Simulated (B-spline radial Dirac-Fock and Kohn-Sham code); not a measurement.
# Scattering functions of Lr⁸⁸⁺

System: lawrencium as Lr⁸⁸⁺, [Ne] 3s2 3p3.

Model: Dirac-Fock densities. Program: a B-spline atomic structure program. f₀ is the Fourier transform of the spherical electron density, S the Waller-Hartree incoherent function, and s = sin θ/λ.

| s (Å⁻¹) | f₀ | S |
| --- | --- | --- |
| 0 | 15.000 | 0.000 |
| 0.04 | 14.999 | 0.002 |
| 0.05 | 14.998 | 0.002 |
| 0.07 | 14.996 | 0.005 |
| 0.09 | 14.994 | 0.008 |
| 0.11 | 14.991 | 0.012 |
| 0.13 | 14.987 | 0.016 |
| 0.17 | 14.978 | 0.027 |
| 0.21 | 14.967 | 0.042 |
| 0.26 | 14.949 | 0.064 |
| 0.32 | 14.924 | 0.097 |
| 0.4 | 14.881 | 0.151 |
| 0.5 | 14.815 | 0.234 |
| 0.63 | 14.708 | 0.367 |
| 0.78 | 14.556 | 0.554 |
| 0.98 | 14.310 | 0.852 |
| 1.22 | 13.956 | 1.271 |
| 1.52 | 13.438 | 1.862 |
| 1.9 | 12.693 | 2.670 |
| 2.37 | 11.697 | 3.676 |
| 2.96 | 10.443 | 4.842 |
| 3.7 | 9.022 | 6.067 |
| 4.61 | 7.633 | 7.246 |

f₀ starts at the number of electrons, 15. The sum of ⟨r²⟩ over the electrons is 0.1018 bohr².

Values without a named source are computed, but for edge energies of neutral atoms, which are taken from tables.
